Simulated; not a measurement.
A set of 12 reactions (ligand exchange), with CCSD(T)/CBS values in kJ/mol:

```
                                                                  reaction      ΔE
        `FC[SiH2][SiH2]F` + `[AlH2][SH]` → `F[SiH2][S][AlH2]` + `FC[SiH3]`   -81.3
               `[NH2][Al]([NH2])[Cl]` + H₂S → `[NH2][Al]([NH2])[SH]` + HCl    57.4
              `[SiH3][S][GeH3]` + `NB(N)O` → `NB(N)O[SiH3]` + `[SH][GeH3]`   -31.4
                                         `CB[Te]C` + H–F → `C[Te]BF` + CH₄  -116.1
                        `[CH3][Zn][Br]` + `N=CO` → `[CH3][Zn][O]C=N` + HBr   114.5
            `[SiH3][S][SbH][SiH3]` + CH₃OH → `C[O][SbH][SiH3]` + `[SiH3]S`    65.5
`N[SiH]([SiH3])[SnH3]` + `N=C=C(O)F` → `OC(F)=C=N[SiH3]` + `N[SiH2][SnH3]`   -45.0
                             `C[N](C)[Mg][F]` + H–F → `[F][Mg][F]` + `CNC`  -129.5
                `C=C[CH2][GaH][Cl]` + `C[SeH]` → `C[Se][GaH][Cl]` + `C=CC`  -115.3
                   `BC=C=C=C` + `O[SiH](S)Cl` → `BO[SiH](S)Cl` + `C=C=C=C`   -94.7
                               `O[SiH](S)CCl` + NH₃ → `N[SiH](S)CCl` + H₂O    38.7
                            `F[CH](F)[GaH2]` + `BO` → `B[O][GaH2]` + `FCF`  -103.1
```

Computed with an electronic-structure code on PBE0-D4/def2-TZVP structures; ΔE is electronic, products minus reactants. CBS: MP2 limit from def2 TZ/QZ plus the TZ coupled-cluster correction, frozen cores. This one scheme is used for every species. DFT in def2-TZVPP. B3LYP here is the variant with VWN-RPA as its local correlation; programs differ in this. Elements past krypton have def2 core potentials. For Br, Ga, Ge, Mg, Sb, Se, Sn, Te outer-core shells are correlated without core-valence functions, which leaves a few kJ/mol of doubt a bond. Scalar relativity is left out up to krypton. One conformer a species, not always the lowest.

Q: Give the mean, mean absolute and largest difference (level minus CCSD(T)/CBS, kJ/mol) for: B3LYP-D4, ωB97X-V, ωB97M-V, B2PLYP, r2SCAN, PBE0, B3LYP, MP2/def2-TZVPP, CCSD/def2-TZVPP, CCSD(T)/def2-TZVPP, MP2/def2-QZVPP, HF/CBS(def2), MP2/CBS(def2), CCSD/CBS(def2). (Estimate.)

A: the program gave:
| level | mean | mean absolute | largest |
| --- | --- | --- | --- |
| B3LYP-D4 | -2.4 | 4.1 | -13.8 |
| ωB97X-V | -1.9 | 3.8 | -11.5 |
| ωB97M-V | -1.5 | 3.6 | -11.2 |
| B2PLYP | -4.0 | 5.7 | -15.9 |
| r2SCAN | -1.1 | 4.4 | -14.9 |
| PBE0 | 2.6 | 5.2 | 9.8 |
| B3LYP | -3.7 | 6.9 | -21.6 |
| MP2/def2-TZVPP | -2.0 | 4.1 | -11.0 |
| CCSD/def2-TZVPP | -2.4 | 3.9 | -7.5 |
| CCSD(T)/def2-TZVPP | -1.6 | 3.2 | -7.3 |
| MP2/def2-QZVPP | -1.5 | 3.6 | -11.3 |
| HF/CBS(def2) | -9.9 | 17.0 | -27.4 |
| MP2/CBS(def2) | -0.4 | 4.2 | -10.8 |
| CCSD/CBS(def2) | -0.8 | 2.1 | 4.2 |

The largest T1 diagnostic in the set is 0.016, for `[CH3][Zn][O]C=N` (customary mark 0.02).

CCSD(T)/CBS is a level of theory with its own doubt, and the functionals carry their triple-zeta basis error, so these figures describe this set and don't rank the functionals.

Wall times of runs on species here (2 to 13 atoms): PBE0-D4/def2-TZVPP single point (47 runs), 0.15 to 6 s each on 2 to 4 threads; wB97X-V/def2-TZVPP single point (47 runs), 0.4 to 14 s each on 2 to 4 threads; wB97M-V/def2-TZVPP single point (47 runs), 0.55 to 20 s each on 2 to 4 threads; CCSD(T)/def2-QZVPP single point (13 runs), 0.75 s to 9.2 min each on 2 threads; MP2/def2-QZVPP single point (32 runs), 5.5 to 35 s each on 2 to 4 threads, plus one NVIDIA H100 GPU for one of the runs; PBE0-D4/def2-TZVP vibrational analysis (43 runs), 0.8 s to 5.6 min each on 2 to 4 threads, plus one NVIDIA H100 GPU for one of the runs. They ran on various AMD EPYC, Arm Neoverse and Intel Xeon processors (where recorded). Some hosts and some GPUs were shared with other jobs. The program was a development build.
